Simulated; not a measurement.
Molecular dynamics of Cl2FGeH

Input file:

```yaml
crystal:
  periodic: [false, false, false]
  atoms:
    - { symbol: Ge, position_ang: [0.02199, -0.052454, 0.015719] }
    - { symbol: Cl, position_ang: [0.011323, 0.020584, 2.160648] }
    - { symbol: Cl, position_ang: [2.040823, 0.020683, -0.708866] }
    - { symbol: F, position_ang: [-0.767754, 1.384746, -0.543074] }
    - { symbol: H, position_ang: [-0.734182, -1.267459, -0.519327] }
basis:
  gaussian: { orbitals: def2-SVP }
hamiltonian:
  xc: b3lyp
md:
  timestep: 0.5
  n_steps: 150
  ensemble: nve
  temperature: 2000.0
  initial_velocities: maxwell_boltzmann
  seed: 74536
```

Run as:

```bash
$ dft run input.yaml --threads 1 --pin off --max-ram 2048MiB --backend cpu --events-out ev --progress --plain --runs-dir out
```

It starts from a relaxed structure.

Output, in part (one step line in 3, the closing report, with atoms numbered from 0):

```
md step     0: t =     0.00 fs  T =  2000.0 K  F+E_penalty+E_count = -84284.67084243 eV  E_kin = 0.775560 eV  conserved = -84283.89528244 eV  (26 SCF iters)
md step     3: t =     1.50 fs  T =  1966.9 K  F+E_penalty+E_count = -84284.65792484 eV  E_kin = 0.762717 eV  conserved = -84283.89520753 eV  (30 SCF iters)
md step     6: t =     3.00 fs  T =  1890.8 K  F+E_penalty+E_count = -84284.62829611 eV  E_kin = 0.733201 eV  conserved = -84283.89509516 eV  (29 SCF iters)
md step     9: t =     4.50 fs  T =  1806.7 K  F+E_penalty+E_count = -84284.59568920 eV  E_kin = 0.700594 eV  conserved = -84283.89509485 eV  (30 SCF iters)
md step    12: t =     6.00 fs  T =  1716.0 K  F+E_penalty+E_count = -84284.56057021 eV  E_kin = 0.665412 eV  conserved = -84283.89515797 eV  (30 SCF iters)
md step    15: t =     7.50 fs  T =  1599.9 K  F+E_penalty+E_count = -84284.51555970 eV  E_kin = 0.620417 eV  conserved = -84283.89514290 eV  (30 SCF iters)
md step    18: t =     9.00 fs  T =  1463.3 K  F+E_penalty+E_count = -84284.46247684 eV  E_kin = 0.567424 eV  conserved = -84283.89505286 eV  (24 SCF iters)
md step    21: t =    10.50 fs  T =  1335.5 K  F+E_penalty+E_count = -84284.41287742 eV  E_kin = 0.517894 eV  conserved = -84283.89498312 eV  (24 SCF iters)
md step    24: t =    12.00 fs  T =  1240.4 K  F+E_penalty+E_count = -84284.37597772 eV  E_kin = 0.480984 eV  conserved = -84283.89499421 eV  (24 SCF iters)
md step    27: t =    13.50 fs  T =  1174.1 K  F+E_penalty+E_count = -84284.35036641 eV  E_kin = 0.455297 eV  conserved = -84283.89506931 eV  (25 SCF iters)
md step    30: t =    15.00 fs  T =  1112.0 K  F+E_penalty+E_count = -84284.32631681 eV  E_kin = 0.431192 eV  conserved = -84283.89512462 eV  (25 SCF iters)
md step    33: t =    16.50 fs  T =  1036.9 K  F+E_penalty+E_count = -84284.29716555 eV  E_kin = 0.402084 eV  conserved = -84283.89508105 eV  (25 SCF iters)
md step    36: t =    18.00 fs  T =   963.7 K  F+E_penalty+E_count = -84284.26871709 eV  E_kin = 0.373718 eV  conserved = -84283.89499952 eV  (25 SCF iters)
md step    39: t =    19.50 fs  T =   917.3 K  F+E_penalty+E_count = -84284.25074326 eV  E_kin = 0.355714 eV  conserved = -84283.89502904 eV  (24 SCF iters)
md step    42: t =    21.00 fs  T =   887.9 K  F+E_penalty+E_count = -84284.23943734 eV  E_kin = 0.344301 eV  conserved = -84283.89513663 eV  (25 SCF iters)
md step    45: t =    22.50 fs  T =   841.3 K  F+E_penalty+E_count = -84284.22139341 eV  E_kin = 0.326229 eV  conserved = -84283.89516437 eV  (25 SCF iters)
md step    48: t =    24.00 fs  T =   767.8 K  F+E_penalty+E_count = -84284.19280840 eV  E_kin = 0.297719 eV  conserved = -84283.89508966 eV  (25 SCF iters)
md step    51: t =    25.50 fs  T =   691.5 K  F+E_penalty+E_count = -84284.16316693 eV  E_kin = 0.268157 eV  conserved = -84283.89500968 eV  (25 SCF iters)
md step    54: t =    27.00 fs  T =   639.9 K  F+E_penalty+E_count = -84284.14314500 eV  E_kin = 0.248145 eV  conserved = -84283.89500037 eV  (24 SCF iters)
md step    57: t =    28.50 fs  T =   616.3 K  F+E_penalty+E_count = -84284.13405442 eV  E_kin = 0.238989 eV  conserved = -84283.89506496 eV  (25 SCF iters)
md step    60: t =    30.00 fs  T =   599.2 K  F+E_penalty+E_count = -84284.12747676 eV  E_kin = 0.232346 eV  conserved = -84283.89513036 eV  (25 SCF iters)
md step    63: t =    31.50 fs  T =   568.0 K  F+E_penalty+E_count = -84284.11534868 eV  E_kin = 0.220245 eV  conserved = -84283.89510367 eV  (28 SCF iters)
md step    66: t =    33.00 fs  T =   534.8 K  F+E_penalty+E_count = -84284.10236076 eV  E_kin = 0.207372 eV  conserved = -84283.89498911 eV  (25 SCF iters)
md step    69: t =    34.50 fs  T =   536.4 K  F+E_penalty+E_count = -84284.10295014 eV  E_kin = 0.207992 eV  conserved = -84283.89495771 eV  (24 SCF iters)
md step    72: t =    36.00 fs  T =   582.7 K  F+E_penalty+E_count = -84284.12101181 eV  E_kin = 0.225954 eV  conserved = -84283.89505735 eV  (25 SCF iters)
md step    75: t =    37.50 fs  T =   642.3 K  F+E_penalty+E_count = -84284.14419973 eV  E_kin = 0.249063 eV  conserved = -84283.89513700 eV  (25 SCF iters)
md step    78: t =    39.00 fs  T =   689.5 K  F+E_penalty+E_count = -84284.16246547 eV  E_kin = 0.267359 eV  conserved = -84283.89510621 eV  (25 SCF iters)
md step    81: t =    40.50 fs  T =   732.2 K  F+E_penalty+E_count = -84284.17896467 eV  E_kin = 0.283920 eV  conserved = -84283.89504476 eV  (25 SCF iters)
md step    84: t =    42.00 fs  T =   790.2 K  F+E_penalty+E_count = -84284.20147305 eV  E_kin = 0.306433 eV  conserved = -84283.89503977 eV  (25 SCF iters)
md step    87: t =    43.50 fs  T =   865.2 K  F+E_penalty+E_count = -84284.23061610 eV  E_kin = 0.335505 eV  conserved = -84283.89511079 eV  (24 SCF iters)
md step    90: t =    45.00 fs  T =   932.7 K  F+E_penalty+E_count = -84284.25690018 eV  E_kin = 0.361697 eV  conserved = -84283.89520305 eV  (23 SCF iters)
md step    93: t =    46.50 fs  T =   962.3 K  F+E_penalty+E_count = -84284.26838955 eV  E_kin = 0.373170 eV  conserved = -84283.89521983 eV  (28 SCF iters)
md step    96: t =    48.00 fs  T =   949.1 K  F+E_penalty+E_count = -84284.26317383 eV  E_kin = 0.368034 eV  conserved = -84283.89513941 eV  (28 SCF iters)
md step    99: t =    49.50 fs  T =   918.5 K  F+E_penalty+E_count = -84284.25126495 eV  E_kin = 0.356176 eV  conserved = -84283.89508907 eV  (24 SCF iters)
md step   102: t =    51.00 fs  T =   886.8 K  F+E_penalty+E_count = -84284.23903848 eV  E_kin = 0.343893 eV  conserved = -84283.89514526 eV  (24 SCF iters)
md step   105: t =    52.50 fs  T =   838.2 K  F+E_penalty+E_count = -84284.22021404 eV  E_kin = 0.325021 eV  conserved = -84283.89519270 eV  (27 SCF iters)
md step   108: t =    54.00 fs  T =   758.6 K  F+E_penalty+E_count = -84284.18929703 eV  E_kin = 0.294157 eV  conserved = -84283.89514043 eV  (27 SCF iters)
md step   111: t =    55.50 fs  T =   665.4 K  F+E_penalty+E_count = -84284.15308862 eV  E_kin = 0.258043 eV  conserved = -84283.89504528 eV  (24 SCF iters)
md step   114: t =    57.00 fs  T =   591.2 K  F+E_penalty+E_count = -84284.12425143 eV  E_kin = 0.229254 eV  conserved = -84283.89499741 eV  (24 SCF iters)
md step   117: t =    58.50 fs  T =   552.8 K  F+E_penalty+E_count = -84284.10938063 eV  E_kin = 0.214351 eV  conserved = -84283.89502928 eV  (24 SCF iters)
md step   120: t =    60.00 fs  T =   539.9 K  F+E_penalty+E_count = -84284.10446589 eV  E_kin = 0.209367 eV  conserved = -84283.89509874 eV  (25 SCF iters)
md step   123: t =    61.50 fs  T =   530.6 K  F+E_penalty+E_count = -84284.10087227 eV  E_kin = 0.205765 eV  conserved = -84283.89510757 eV  (24 SCF iters)
md step   126: t =    63.00 fs  T =   521.8 K  F+E_penalty+E_count = -84284.09736783 eV  E_kin = 0.202337 eV  conserved = -84283.89503098 eV  (23 SCF iters)
md step   129: t =    64.50 fs  T =   537.9 K  F+E_penalty+E_count = -84284.10356381 eV  E_kin = 0.208585 eV  conserved = -84283.89497889 eV  (23 SCF iters)
md step   132: t =    66.00 fs  T =   592.7 K  F+E_penalty+E_count = -84284.12490894 eV  E_kin = 0.229847 eV  conserved = -84283.89506226 eV  (23 SCF iters)
md step   135: t =    67.50 fs  T =   659.8 K  F+E_penalty+E_count = -84284.15102995 eV  E_kin = 0.255868 eV  conserved = -84283.89516165 eV  (30 SCF iters)
md step   138: t =    69.00 fs  T =   707.1 K  F+E_penalty+E_count = -84284.16934684 eV  E_kin = 0.274197 eV  conserved = -84283.89514997 eV  (29 SCF iters)
md step   141: t =    70.50 fs  T =   737.2 K  F+E_penalty+E_count = -84284.18092207 eV  E_kin = 0.285853 eV  conserved = -84283.89506865 eV  (24 SCF iters)
md step   144: t =    72.00 fs  T =   777.0 K  F+E_penalty+E_count = -84284.19632105 eV  E_kin = 0.301303 eV  conserved = -84283.89501762 eV  (24 SCF iters)
md step   147: t =    73.50 fs  T =   844.0 K  F+E_penalty+E_count = -84284.22232860 eV  E_kin = 0.327281 eV  conserved = -84283.89504792 eV  (24 SCF iters)
md step   150: t =    75.00 fs  T =   927.5 K  F+E_penalty+E_count = -84284.25480592 eV  E_kin = 0.359673 eV  conserved = -84283.89513298 eV  (28 SCF iters)
Total energy: -84284.25501274 eV, -3097.3892417984 hartree
Atom 0 at     0.166644    -0.057327     0.111680 Å, force    -2.590224     0.130002    -1.768311 eV/Å
Atom 1 at    -0.233757     0.045743     2.137725 Å, force     0.430837     0.217833     1.897511 eV/Å
Atom 2 at     1.969959     0.016528    -0.937511 Å, force     1.175574     0.134391    -0.071361 eV/Å
Atom 3 at    -0.737555     1.368189    -0.453021 Å, force     0.650025    -0.788281     0.132716 eV/Å
Atom 4 at    -0.614879    -1.343011    -0.283645 Å, force     0.333788     0.306056    -0.190555 eV/Å
Dipole moment:     0.169933    -0.358312     0.055349 e Å
```

The run went to its last step. The conserved energy stayed within 0.067 meV per atom of its start (net change 0.03 meV per atom), so the integration is sound. A run of 0.075 ps of so small a system gives no equilibrium averages.

The same pairs are bonded in the first frame and the last. Pairs count as bonded within 1.25 times the sum of covalent radii (0.12 Å more for H–H).

Last frame:

```xyz
5
Properties=species:S:1:pos:R:3
Ge 0.167 -0.057 0.112
Cl -0.234 0.046 2.138
Cl 1.970 0.017 -0.938
F -0.738 1.368 -0.453
H -0.615 -1.343 -0.284
```

The run took 8.9 min on 1 thread of Arm Neoverse V2, on a shared host, peak memory 0.18 GiB.
